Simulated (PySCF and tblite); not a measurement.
The numbers below are computed, except where a source is named.
C₄H₇BrO₂, numbered as in [Br:1][CH:2]1[CH2:3][O:4][CH2:5][O:6][CH2:7]1.

Level: PBE0-D3(BJ)/def2-TZVP//PBE0-D3(BJ)/def2-SVP, thermal terms from GFN2-xTB, symmetry numbers and mirror pairs counted. Conformers within 4 kcal/mol (GFN2-xTB free energy) were kept, 7 at most. Couplings: B3LYP/pcSseg-1 with pcJ-1 on H (gas phase; spin-dipole term only for pairs with B, N, F, Si or P). Couplings are for ¹H. Of two unlike H on one atom, a is the less shielded (PBE0/pcSseg-1). Codes: tblite and PySCF.

The 6-ring runs over atoms 2–3–4–5–6–7. Of a mirror pair one member is shown.

| conformer | shape | weight % |
| --- | --- | --- |
| 1 | 6-ring chair (all substituents equatorial) | 97.9 |
| 2 | 6-ring chair (Br1 axial) | 2.1 |
| 3 | 6-ring twist-boat (ring torsions -70, 30, 38, -66, 24, 39°) | 0.0 |

Give the couplings in each conformer and the averages at 298.15 K (pairs that fast motion interchanges averaged).


```json
{"coupling": "³J(H2,H3b)", "pairs": "2", "1": "12.0", "2": "2.1", "3": "6.2", "average (Hz)": "11.8"}
{"coupling": "³J(H2,H3a)", "pairs": "2", "1": "5.9", "2": "2.8", "3": "8.4", "average (Hz)": "5.9"}
{"coupling": "²J(H3b,H3a)", "pairs": "2", "1": "-12.2", "2": "-13.8", "3": "-13.7", "average (Hz)": "-12.2"}
{"coupling": "⁴J(H3b,H5a)", "pairs": "2", "1": "-0.8", "2": "-0.7", "3": "-0.7", "average (Hz)": "-0.8"}
{"coupling": "⁴J(H3b,H5b)", "pairs": "2", "1": "0.5", "2": "0.5", "3": "0.8", "average (Hz)": "0.5"}
{"coupling": "⁴J(H3b,H7a)", "pairs": "2", "1": "-0.6", "2": "-0.3", "3": "-0.5", "average (Hz)": "-0.6"}
{"coupling": "⁴J(H3a,H5b)", "pairs": "2", "1": "-0.7", "2": "-0.8", "3": "-0.7", "average (Hz)": "-0.7"}
{"coupling": "⁴J(H3a,H7a)", "pairs": "1", "1": "2.2", "2": "0.6", "3": "-0.4", "average (Hz)": "2.1"}
{"coupling": "²J(H5a,H5b)", "pairs": "1", "1": "-7.8", "2": "-8.0", "3": "-3.8", "average (Hz)": "-7.8"}
```

Spin–orbit effects of the heavy atoms on shieldings are missing.

Cost: the calculation behind this (14 atoms in its input) needed 3.9 min of wall time on one thread of Intel Xeon Platinum 8559C. The host was shared with other jobs, which can slow a run.
